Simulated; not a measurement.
A set of 12 reactions (ligand exchange), with CCSD(T)/CBS values in kJ/mol:

| reaction | ΔE |
| --- | --- |
| `C[Se]B(Cl)Cl` + HCl → `ClB(Cl)Cl` + `C[SeH]` | 3.0 |
| `BC(=C)CI` + `O[SiH]([SiH3])Cl` → `BO[SiH]([SiH3])Cl` + `C=CCI` | -109.5 |
| `OC[SiH2][SiH2]O` + `C=N` → `C=N[SiH2][SiH2]O` + CH₃OH | -53.2 |
| `[CH3][SnH2][CH]=O` + H₂Se → `[CH3][SnH2][SeH]` + `C=O` | -110.2 |
| `O/[C]([GaH2])=N/[SiH3]` + `CB(O)F` → `CB(F)O[SiH3]` + `N=[C](O)[GaH2]` | -21.6 |
| `O[SiH2][O][GeH2][OH]` + HI → `[OH][GeH2][I]` + `O[SiH2]O` | -34.1 |
| `[BH2][SnH2][CH3]` + `C=N` → `C=[N][SnH2][CH3]` + BH₃ | -5.8 |
| `N/C(O)=N\[SiH3]` + `OC[SiH2]S` → `[SiH3]OC[SiH2]S` + `N=C(N)O` | -22.2 |
| `[NH2][Mg][Cl]` + NH₃ → `[NH2][Mg][NH2]` + HCl | 146.3 |
| `C[S][MgH]` + `CNC` → `C[N](C)[MgH]` + CH₃SH | 67.5 |
| `[CH3][AlH][BH]S` + CH₃OH → `COBS` + `[CH3][AlH2]` | -144.7 |
| `NC#C[SiH3]` + `[OH][Sc]([OH])[OH]` → `[OH][Sc]([OH])[O][SiH3]` + `C#CN` | -71.8 |

Isolated molecules relaxed with PBE0-D4/def2-TZVP; ΔE leaves out vibrations. CCSD(T)/CBS adds triple-zeta CCSD(T) − MP2 to the extrapolated MP2 energy (def2 sets, frozen cores). This one scheme is used for every species. Double bonds are as drawn, so ΔE can hold a change between cis and trans. DFT in def2-TZVPP. B3LYP here is the variant with VWN-RPA as its local correlation; programs differ in this. def2 core potentials past Kr. For Ga, Ge, I, Mg, Sc, Se, Sn outer-core shells are correlated without core-valence functions, which leaves a few kJ/mol of doubt a bond. Scalar relativity is left out up to krypton. Each species was taken in one conformer, which may not be the lowest.

Problem. Give the mean, mean absolute and largest difference (level minus CCSD(T)/CBS, kJ/mol) for: PBE-D4, r2SCAN-D4, PBE0-D4, ωB97X-V, B2PLYP, PBE, B3LYP, HF/def2-TZVPP, MP2/def2-TZVPP, CCSD(T)/def2-TZVPP, HF/def2-QZVPP, MP2/def2-QZVPP, SCS-MP2/def2-QZVPP, MP2/CBS(def2). (Estimate.)

Solution. The program gave:
```
             level  mean  mean absolute  largest
            PBE-D4   4.9            7.7     18.3
         r2SCAN-D4   1.9            4.5      9.4
           PBE0-D4   4.0            6.3     12.0
           ωB97X-V   0.3            3.4     -9.7
            B2PLYP  -2.1            3.8     -9.4
               PBE   4.4            8.3     18.7
             B3LYP  -1.9            5.2    -14.8
     HF/def2-TZVPP  -6.2           13.7    -25.7
    MP2/def2-TZVPP  -1.2            2.9     -9.1
CCSD(T)/def2-TZVPP   0.6            2.8      9.0
     HF/def2-QZVPP  -6.9           14.4    -27.2
    MP2/def2-QZVPP  -1.8            3.4     -8.0
SCS-MP2/def2-QZVPP  -3.2            3.7     -8.9
     MP2/CBS(def2)  -1.9            4.2     -8.1
```

The largest T1 diagnostic in the set is 0.016, for `[OH][Sc]([OH])[OH]` (customary mark 0.02).

CCSD(T)/CBS is a level of theory with its own doubt, and the functionals carry their triple-zeta basis error, so these figures describe this set and don't rank the functionals.

Wall-clock times of runs on species here (2 to 13 atoms): PBE-D4/def2-TZVPP single point (45 runs), 0.25 to 4.5 s each on 2 to 4 threads; r2SCAN-D4/def2-TZVPP single point (45 runs), 0.6 to 8.5 s each on 2 to 4 threads; wB97X-V/def2-TZVPP single point (45 runs), 0.6 to 15 s each on 2 to 4 threads; PBE0-D4/def2-TZVP relaxation (45 runs), 0.65 s to 2.4 min each on 2 to 4 threads, plus one NVIDIA H100 GPU for 2 of the runs; MP2/def2-QZVPP single point (31 runs), 4.5 to 54 s each on 2 to 4 threads, plus one NVIDIA H100 GPU for one of the runs; PBE0-D4/def2-TZVP vibrational analysis (37 runs), 1.5 s to 4.9 min each on 2 to 4 threads. They ran on various AMD EPYC, Arm Neoverse and Intel Xeon processors (where recorded). Some hosts and some GPUs were shared with other jobs. The program was a development build.
